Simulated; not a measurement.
Values are calculated unless marked as measured or tabulated.
Neutral thorium, configuration [Rn] 5f0.5 6d1.5 7s2 (fractional occupations, a model configuration). Code: a radial shooting solver on a logarithmic mesh with Libxc functionals. Model: scalar-relativistic Kohn-Sham, LDA (Slater exchange, Perdew-Wang correlation), spin-unpolarised, spherical densities, finite nucleus; Fermi nuclear charge, rms radius 5.7848 fm. Some entries of the table are withheld. Estimate them.

orbital,occ.,eigenvalue (hartree),<r^2> (bohr^2),r(max) (bohr)
1s,2,-4036.036,0.0002789,0.008461
2s,2,-748.5068,0.004178,0.05000
2p,6,-627.1194,0.003691,0.04244
3s,2,-187.5364,0.02677,0.1413
3p,6,-153.6255,0.02845,0.1435
3d,10,-123.0408,0.02365,0.1171
4s,2,-47.05300,0.1244,0.3151
4p,6,-35.95640,0.1445,0.3357
4d,10,-24.40762,0.1583,0.3391
4f,14,-12.03336,0.1611,0.2959
5s,2,-10.31571,0.5436,0.6595
5p,6,(1),(2),0.7324
5d,10,-3.26735,0.9847,0.8351
6s,2,-1.64478,2.652,1.414
6p,6,-0.82681,4.042,1.685
7s,2,-0.16151,19.11,(3)
6d,1.5,-0.10457,(4),2.494
5f,0.5,-0.09727,3.609,1.163

Answer. 
(1) 5p eigenvalue (hartree): -6.92205
(2) 5p <r^2> (bohr^2): 0.6920
(3) 7s r(max) (bohr): 3.555
(4) 6d <r^2> (bohr^2): 12.65

Timing: the run behind this needed 0.16 s of wall time on one thread (processor not recorded).
